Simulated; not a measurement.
## Telling isomers of BFH2NP apart by their spectra

These gas-phase data were calculated for one isomer of BFH2NP at B3LYP-D3(BJ)/def2-SVP (harmonic, unscaled wavenumbers; equilibrium rotational constants with average atomic masses):

```
rotational constants            : 16.72, 4.017, 3.322 GHz
all wavenumbers above 1500 cm⁻¹ : 3639, 2255, 1680
```

Candidates:

(1) `FB1NP1`, a singlet
(2) `FBN=P`, a singlet
(3) `FB=NP`, a singlet

Which candidate do the data belong to?

Candidate (1). The band at 3639 cm⁻¹ lies where the N–H stretch is expected; (2), (3) have no mode between 3250 and 3800 cm⁻¹.

The same quantities for all candidates:

```
     rotational constants (GHz)  wavenumbers above 1500 cm⁻¹  E above the lowest, B3LYP-D3(BJ)/def2-SVP (kcal/mol)
(1)         16.72, 4.017, 3.322             3639, 2255, 1680                                                   2.7
(2)          40.54, 2.577, 2.47             2610, 2171, 1593                                                   0.0
(3)         126.7, 2.131, 2.128             2325, 2320, 2168                                                   0.6
```

Each candidate is one conformer. Programs: an electronic-structure code.

Cost: 6 timed runs behind this (inputs of 6 atoms) needed 31 s to 1.8 min of wall time each (median 86 s), on one thread of AMD EPYC (Zen 3). Launch command: `dft run input.yaml --threads 1 --pin off --max-ram 2610MiB --events-out events.jsonl --progress --plain --runs-dir runs`. The hosts were shared with other jobs. The program was a development build.
